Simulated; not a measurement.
Series Gevinyl3X: PBE-D4/def2-TZVP single points on relaxed structures, gas phase. Binding counts from free atoms in the multiplicity of their measured ground term, without zero-point energy. The structures are stationary points that may keep the symmetry of their start.

Problem. Estimate the order by HOMO (eV), lowest first.
A. Ge(vinyl)3(NEt2) (C10H19GeN) (singlet)
B. Ge(vinyl)3(tBu) (C10H18Ge) (singlet)
C. Ge(vinyl)3(nBu) (C10H18Ge) (singlet)
D. Ge(vinyl)3(pyrrolidide) (C10H17GeN) (singlet)
E. Ge(vinyl)3(NHtBu) (C10H19GeN) (singlet)

Solution. C (-6.26), B (-5.91), E (-5.03), D (-4.80), A (-4.55).

In full:

```tsv
species	atoms	state	geometry	HOMO (eV)	LUMO (eV)	gap (eV)	binding per atom (eV)	point group (within 0.1 Å)
Ge(vinyl)3(nBu) (C10H18Ge)	29	singlet	PBE0-D4/def2-SVP	-6.26	-1.21	5.05	4.30	–
Ge(vinyl)3(pyrrolidide) (C10H17GeN)	29	singlet	PBE-D4/def2-SVP	-4.80	-1.67	3.13	4.38	–
Ge(vinyl)3(tBu) (C10H18Ge)	29	singlet	PBE-D4/def2-SVP	-5.91	-1.45	4.46	4.30	–
Ge(vinyl)3(NEt2) (C10H19GeN)	31	singlet	PBE0-D4/def2-SVP	-4.55	-1.40	3.15	4.27	–
Ge(vinyl)3(NHtBu) (C10H19GeN)	31	singlet	PBE-D4/def2-SVP	-5.03	-1.63	3.40	4.28	–
```

The gap (eV) runs from 3.13 (Ge(vinyl)3(pyrrolidide)) to 5.05 (Ge(vinyl)3(nBu)).

Cost: 15 of the runs behind this (inputs of 29 to 31 atoms) needed 3.9 s to 2.6 min of wall time each (median 22 s), on 4 threads of various AMD EPYC, Arm Neoverse and Intel Xeon processors. The hosts were shared with other jobs. The program was a development build.
